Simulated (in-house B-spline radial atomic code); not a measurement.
Inner-shell binding energies (edges) and X-ray emission energies of free atoms and ions, as differences of relaxed hole-state energies with first-order Breit, QED and recoil terms, without correlation or multiplet splittings, in NIST's listed ground configurations. For neutral atoms such line energies lie within some 1 to 5 eV of tabulated X-ray lines (up to 20 eV for the heaviest). K = 1s, L2 = 2p1/2, L3 = 2p3/2, M3 = 3p3/2, M4 = 3d3/2, M5 = 3d5/2, N7 = 4f7/2. A dash marks a subshell that is part filled or wasn't run, or a line left out. Computed with a B-spline radial code for spherical atoms: Dirac-Hartree-Fock, average of the configuration, finite nuclei.

```
 ion   configuration  K-L3 (eV)  K-L2 (eV)  K-M3 (eV)  L3-M5 (eV)  L2-M4 (eV)  M5-N7 (eV)
 Au+  [Xe] 4f14 5d10    68800.4    66985.6    77969.9     9712.34     11441.7     2125.02
Hg2+  [Xe] 4f14 5d10    70814.1    68888.5    80244.5     9987.54     11822.4     2198.19
Tl3+  [Xe] 4f14 5d10    72868.8    70826.8    82563.8     10266.8     12212.6     2272.65
Pb4+  [Xe] 4f14 5d10      74965    72800.5    84928.4     10550.2     12612.6     2348.41
Bi5+  [Xe] 4f14 5d10    77103.7    74810.6    87339.4     10837.8     13022.7     2425.45
Po6+  [Xe] 4f14 5d10    79285.5    76857.3    89797.2     11129.4     13443.1     2503.79
At7+  [Xe] 4f14 5d10    81513.2    78943.1    92304.8     11425.2     13874.2     2583.42
```

Run times: 56 timed runs behind this took 1.1 to 2.9 s of wall time each (median 1.5 s), on one thread (processor not recorded).
